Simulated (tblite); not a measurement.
Species: CH8GeSSi.
Cartesian coordinates in Å at the GFN2-xTB level; atoms count from 1:
```
atom  x, y, z in Å
S1     3.134   -0.180   -0.188
Si2    1.161    0.685   -0.140
C3    -0.135   -0.690   -0.002
Ge4   -1.953    0.051   -0.059
H5     2.988   -0.977    0.860
H6     1.097    1.581    1.015
H7     1.088    1.402   -1.405
H8    -0.007   -1.247    0.927
H9    -0.015   -1.406   -0.816
H10   -2.173    1.012    1.064
H11   -2.192    0.791   -1.333
H12   -2.992   -1.023    0.050
```

Method: GFN2-xTB as coded in tblite; computed harmonic values from a numerical Hessian at the method's own geometry, unscaled. The method is semi-empirical: single wavenumbers can be off by several per cent or more. Modes of hydrogen on germanium, silicon and sulfur can be 10 to 20 % off. One conformer, not necessarily the lowest.

Harmonic wavenumbers (cm⁻¹): 40.5, 94.0, 111.2, 117.2, 152.1, 427.0, 452.0, 467.2, 516.9, 570.7, 605.7, 678.3, 710.1, 731.3, 753.8, 763.2, 807.3, 862.8, 864.4, 994.0, 1102.1, 1424.1, 1983.9, 2066.7, 2085.2, 2259.4, 2320.4, 2464.7, 2956.8, 2966.8.

A = 12662, B = 753.0, C = 728.0 MHz; mass 153.933 u (most abundant isotopes); point group C1, symmetry number 1.

Q: What is the zero-point energy?

A: Half the sum of the wavenumbers: 16175 cm⁻¹ = 193.49 kJ/mol.

Q: Entropy at 500 K, 1 bar (ideal gas, RRHO, classical rotation)?

A: Translation 182.42, rotation 124.56, vibration 162.41: S = 469.4 J/(mol K).

Q: And Cp and H(500 K) − H(0)?

A: Cp = 175.75 J/(mol K), of which vibrations give 142.49 (their classical limit is 30 R = 249.4); H(500 K) − H(0) = 56.56 kJ/mol without the zero-point energy, 39.93 from vibrations.

Q: What must be added to the electronic energy to get the Gibbs energy at 500 K and 1 bar?

A: ZPE + [H(500 K) − H(0)] − T·S = 193.49 + 56.56 − 234.69 = 15.36 kJ/mol.

Q: Which modes carry the vibrational entropy at 500 K?

A: 40.5 cm⁻¹: 26.19; 94.0 cm⁻¹: 19.21; 111.2 cm⁻¹: 17.82; 117.2 cm⁻¹: 17.39; 152.1 cm⁻¹: 15.25; 427.0 cm⁻¹: 7.11 J/(mol K); the other 24 give 59.44 together.

Hindered rotation and anharmonicity are outside this model. Other conformers, if any are populated, would add a mixing term that is left out. The structure is chiral; the term R ln 2 for an equal mix with its mirror image is left out.

The GFN2-xTB harmonic vibrations run behind this (12 atoms in its input) needed 0.56 s of wall time on one thread of Arm Neoverse N1. The host was shared with other jobs.
